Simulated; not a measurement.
An input meant for Ga(H2S)H3 (GaH₅S) (charge 0, singlet).

```yaml
crystal:
  periodic: [false, false, false]
  atoms:
    - {symbol: Ga, position_ang: [0.120742, -0.204581, -1.101819]}
    - {symbol: S, position_ang: [0.145130, -0.247510, 1.493169]}
    - {symbol: H, position_ang: [0.523587, 1.025997, 1.691174]}
    - {symbol: H, position_ang: [-1.151970, 0.040886, 1.689655]}
    - {symbol: H, position_ang: [1.688459, -0.198413, -1.247330]}
    - {symbol: H, position_ang: [-0.667286, 1.148613, -1.278244]}
    - {symbol: H, position_ang: [-0.658651, -1.564972, -1.246615]}
basis:
  gaussian: {orbitals: cc-pVDZ}
hamiltonian: {xc: {name: B2PLYP}, dispersion: d4}
scf: {omitted_lower_state_checks: [starts]}
output: {forces: true}
```

```sh
$ dft run in.yaml --threads 4 --pin off --events-out ev --progress --plain --max-ram 3916MiB
```

Output, abridged:

```
Error: invalid value for `hamiltonian.dispersion`: no damping is tabulated for this functional; type it, or the functional that lends it
```

In this input the program holds no damping parameters for this pairing of functional and dispersion term, so they'd have to be typed. The input was rejected before any iteration.

Time and hardware: the calculation behind this (7 atoms in its input) lasted 0.11 s of wall time on 4 threads of Intel Xeon at 2.5 GHz. The host was shared, so the time is rough. The program was a development build.
